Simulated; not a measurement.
Consider the redistribution: `O[SiH2]N[SiH](O)O` + `C[SiH2]C(F)Cl` → `O[SiH](O)N[SiH2]Cl` + `C[SiH2]C(O)F`.

Isolated molecules relaxed with PBE0-D4/def2-TZVP; ΔE leaves out vibrations. CCSD(T)/CBS is the MP2 limit (def2-TZVPP, def2-QZVPP) plus CCSD(T) − MP2 in def2-TZVPP, frozen cores. Each species was taken in one conformer, which may not be the lowest.

```
             species  CCSD(T)/CBS(def2) energy (Eh)
 `O[SiH2]N[SiH](O)O`                     -862.82282
     `C[SiH2]C(F)Cl`                     -928.36263
`O[SiH](O)N[SiH2]Cl`                    -1246.82512
      `C[SiH2]C(O)F`                     -544.35930
```

Problem. Work out ΔE.

Solution. ΔE = (-1246.82512) + (-544.35930) − (-862.82282) − (-928.36263) = 0.00103 Eh = +0.03 eV.

Largest T1 diagnostic among the species: 0.012.

In def2-TZVPP, CCSD(T) changes the Hartree–Fock value by +0.09 eV (the triples alone add +0.01 eV) and MP2 changes it by +0.12 eV.

Wall-clock time of a run on species here: PBE0-D4/def2-TZVP vibrational analysis, 1.7 min. It ran on one NVIDIA H100 GPU, with 2 threads of AMD EPYC 7R13. Shared host and GPU; development build.
